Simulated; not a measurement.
Input (BHLYP/def2-TZVPD):

Input:
```yaml
crystal:
  periodic: [false, false, false]
  atoms:
    - {symbol: S, position_ang: [-0.81280242, -0.12519103, 0.56065771]}
    - {symbol: S, position_ang: [0.89726807, 0.12289137, -0.59284163]}
    - {symbol: H, position_ang: [-1.70325745, -0.52859580, -0.37989177]}
    - {symbol: H, position_ang: [1.63475489, -0.58119172, 0.29133482]}
    - {symbol: H, position_ang: [-1.28294775, 1.14658208, 0.60349966]}
basis:
  gaussian:
    orbitals: def2-TZVPD
hamiltonian:
  xc: {name: BHLYP}
magnetization: {spin_polarized: true, initial_magnetization: 1}
```

Output:

```
Functional definition: BHLYP
integrals: 0.04 GiB planned
843 factors; their error is unknown
mean field: 0.51 GiB planned
mean field evaluation 1: about -21716.2839 eV, gradient 1.1e1 eV
mean field evaluation 2: about -21716.6817 eV, gradient 9.6e0 eV
mean field evaluation 4: about -21717.1652 eV, gradient 5.4e-1 eV
mean field evaluation 8: about -21717.1700 eV, gradient 5.1e-2 eV
mean field evaluation 16: about -21717.2871 eV, gradient 8.8e-4 eV
mean field -21717.28710729 eV, -798.0955806870 hartree, gradient 3.9e-5 eV, S^2 0.758909; 3 other end points of the search recorded, 0 dependent functions left out
reference -21717.28729102 eV, -798.0955874391 hartree; 18, 17 occupied and 101, 102 virtual orbitals, 843 factors
Total energy: -21717.28729102 eV, -798.0955874391 hartree
```

This state (charge 0, doublet) is run at the relaxed geometry of the species with charge 1 and multiplicity 1.
